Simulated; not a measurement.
Reactions of C$_{6}$H$_{14}$, SMILES `CCC(C)(C)C`.

Gas-phase electronic energies from the program, PBE0-D4/def2-TZVP geometries. CCSD(T)/CBS is the MP2 limit (def2-TZVPP, def2-QZVPP) plus CCSD(T) − MP2 in def2-TZVPP, frozen cores. This one scheme is used for every species. Double bonds are as drawn, so ΔE can hold a change between cis and trans. def2 core potentials past Kr. For Hf, I, Se outer-core shells are correlated without core-valence functions, which leaves a few kJ/mol of doubt a bond. Scalar relativity is left out up to krypton. One conformer a species, not always the lowest. Close contacts that the SMILES don't draw, and that count in the energies: H···Hf 2.67 Å in `CC[Se][Hf]([Cl])([Cl])[Cl]`.

```
                                                                            reaction  CCSD/CBS(def2) (eV)  CCSD(T)/CBS(def2) (eV)
                            `CCC(C)(C)C` + `[SiH3][SeH]` → `CC[Se][SiH3]` + `CC(C)C`                 0.08                    0.09
                             `CCC(C)(C)C` + `OC1=C(F)C1` → `COC1=C(F)C1` + `CCC(C)C`                 0.52                    0.54
                             `CCC(C)(C)C` + `OC/C=C/Cl` → `C/C(Cl)=C/CO` + `CCC(C)C`                -0.13                   -0.12
                                            `CCC(C)(C)C` + HI → `CC(C)(C)I` + ethane                -0.10                   -0.13
`CCC(C)(C)C` + `[Cl][Hf]([Cl])([Cl])[SeH]` → `CC[Se][Hf]([Cl])([Cl])[Cl]` + `CC(C)C`                 0.05                    0.03
                                             `CCC(C)(C)C` + H₂S → `CCC(C)(C)S` + CH₄                 0.00                   -0.03
                                             `CCC(C)(C)C` + H₂O → `CC(C)(C)CO` + CH₄                 0.37                    0.38
             `CCC(C)(C)C` + `[NH2][AlH][SiH2]S` → `CS[SiH2][AlH][NH2]` + `CC(C)(C)C`                 0.11                    0.09
                          `CCC(C)(C)C` + `C[BH][ZnH]` → `C[B](C)[ZnH]` + `CC(C)(C)C`                -0.53                   -0.53
                                       `CCC(C)(C)C` + NH₃ → tert-butylamine + ethane                 0.23                    0.25
```

Largest T1 diagnostic: 0.014, for `C[BH][ZnH]`.

Wall-clock times of runs on species here (2 to 20 atoms): PBE0-D4/def2-TZVPP single point (26 runs), 0.2 to 21 s each on 2 to 4 threads, plus one NVIDIA H100 GPU for 8 of the runs; MP2/def2-QZVPP single point (18 runs), 4.4 to 48 s each on 2 to 4 threads, plus one NVIDIA H100 GPU for 8 of the runs; PBE0-D4/def2-TZVP relaxation (26 runs), 0.6 s to 2.3 min each on 2 to 4 threads, plus one NVIDIA H100 GPU for 8 of the runs; PBE0-D4/def2-TZVP vibrational analysis (18 runs), 0.8 s to 5.1 min each on 2 to 4 threads, plus one NVIDIA H100 GPU for 2 of the runs. They ran on various AMD EPYC, Arm Neoverse and Intel Xeon processors (where recorded). Some hosts and some GPUs were shared with other jobs. The program was a development build.
